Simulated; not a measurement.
Reactions of `C[SiH](F)[SnH3]`.

Calculated with an electronic-structure code (gas phase, PBE0-D4/def2-TZVP geometries, no zero-point term in ΔE). CBS: MP2 limit from def2 TZ/QZ plus the TZ coupled-cluster correction, frozen cores. This one scheme is used for every species. Functionals use def2-TZVPP. B3LYP here is the variant with VWN-RPA as its local correlation; programs differ in this. def2 core potentials past Kr. For Br, Se, Sn outer-core shells are correlated without core-valence functions, which leaves a few kJ/mol of doubt a bond. Scalar relativity is left out up to krypton. Each species was taken in one conformer, which may not be the lowest.

| reaction | CCSD(T)/CBS(def2) (kJ/mol) |
| --- | --- |
| `C[SiH](F)[SnH3]` + PH₃ → `C[SiH](F)P` + `[SnH4]` | 0 |
| `C[SiH](F)[SnH3]` + ethanol → `CCO[SiH](C)F` + `[SnH4]` | -99 |
| `C[SiH](F)[SnH3]` + `C=O` → `O=[CH][SnH3]` + `C[SiH2]F` | 46 |
| `C[SiH](F)[SnH3]` + `N[SiH3]` → `C[SiH](F)N[SiH3]` + `[SnH4]` | -64 |
| `C[SiH](F)[SnH3]` + ethanol → `CC[O][SnH3]` + `C[SiH2]F` | ? |
| `C[SiH](F)[SnH3]` + `O[SiH2]N[SiH](O)F` → `CN([SiH2]O)[SiH](O)F` + `F[SiH2][SnH3]` | ? |
| `C[SiH](F)[SnH3]` + HBr → `[Br][SnH3]` + `C[SiH2]F` | -90 |
| `C[SiH](F)[SnH3]` + `N=C[SeH]` → `C[Se]C=N` + `F[SiH2][SnH3]` | 50 |
| `C[SiH](F)[SnH3]` + H₂O → `C[SiH](O)F` + `[SnH4]` | ? |
| `C[SiH](F)[SnH3]` + CH₃SH → `C[S][SnH3]` + `C[SiH2]F` | -41 |

Question: Fill in the missing values. (An estimate is asked.)

Answer: The calculation gave: `C[SiH](F)[SnH3]` + ethanol → `CC[O][SnH3]` + `C[SiH2]F`: -1.6 kJ/mol; `C[SiH](F)[SnH3]` + `O[SiH2]N[SiH](O)F` → `CN([SiH2]O)[SiH](O)F` + `F[SiH2][SnH3]`: +96.0 kJ/mol; `C[SiH](F)[SnH3]` + H₂O → `C[SiH](O)F` + `[SnH4]`: -93.2 kJ/mol.

Largest T1 diagnostic: 0.016, for `O=[CH][SnH3]`.

Wall-clock times of runs on species here (2 to 15 atoms): PBE0-D4/def2-TZVPP single point (23 runs), 0.2 to 14 s each on 2 to 4 threads, plus one NVIDIA H100 GPU for 3 of the runs; PBE0-D4/def2-TZVP vibrational analysis (18 runs), 0.8 s to 2.9 min each on 2 to 4 threads. They ran on various AMD EPYC, Arm Neoverse and Intel Xeon processors (where recorded). Some hosts and some GPUs were shared, and the program was a development build.
